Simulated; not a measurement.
Values are calculated unless marked as measured or tabulated.
Species: the berkelium ion Bk21+. Configuration: [Xe] 4f14 5d8.

Level of theory: scalar-relativistic Kohn-Sham, exchange-only LDA, spin-polarised, spherical densities, point nucleus; open shells are filled with parallel spins first (spin-orbit coupling, left out, can overturn this in heavy ions) (a radial shooting solver on a logarithmic mesh with Libxc functionals).

Energy parts (hartree):
part                   energy
total             -31904.5965
kinetic            38562.7749
electron-nucleus  -80403.3505
Hartree            10412.6143
exchange            -476.6352

Orbitals (lengths in bohr, moments of r in powers of bohr):
orbital,occ.,eigenvalue (hartree),<r^4>,<r^2>
1s up,1,-4878.446,1.463e-07,0.0002240
1s down,1,-4878.445,1.463e-07,0.0002240
2s up,1,-945.2167,0.00001951,0.003325
2s down,1,-945.1956,0.00001951,0.003325
2p up,3,-772.0675,0.00001888,0.003070
2p down,3,-772.0485,0.00001888,0.003070
3s up,1,-255.5337,0.0006864,0.02132
3s down,1,-255.5215,0.0006864,0.02132
3p up,3,-208.1148,0.0008565,0.02340
3p down,3,-208.1020,0.0008564,0.02340
3d up,5,-170.5618,0.0006654,0.01957
3d down,5,-170.5445,0.0006654,0.01957
4s up,1,-79.55685,0.01340,0.09693
4s down,1,-79.53528,0.01339,0.09692
4p up,3,-64.06771,0.01911,0.1148
4p down,3,-64.04597,0.01909,0.1148
4d up,5,-49.76212,0.02338,0.1239
4d down,5,-49.73696,0.02334,0.1238
4f up,7,-35.05910,0.02394,0.1178
4f down,7,-35.03328,0.02384,0.1176
5s up,1,-30.56175,0.2021,0.3835
5s down,1,-30.47309,0.2015,0.3829
5p up,3,-25.39070,0.3108,0.4742
5p down,3,-25.29164,0.3104,0.4738
5d up,5,-20.20265,0.4807,0.5843
5d down,3,-20.10062,0.4816,0.5845

The highest occupied level is 5d down at -546.97 eV. For comparison, the ionisation energy in NIST's Atomic Spectra Database is 557 eV (theoretical). In exact Kohn-Sham theory the highest level is minus the ionisation energy, but local and semilocal functionals leave it too shallow, through self-interaction and a potential that decays too fast; potentials with the right tail come closer. Summed over all electrons, <r^2> = 12.46 bohr^2, which gives a Langevin (diamagnetic) susceptibility term of -9.87 x 10^-6 cm^3/mol.

The calculation behind this took 0.28 s (wall time) on one thread (processor not recorded).
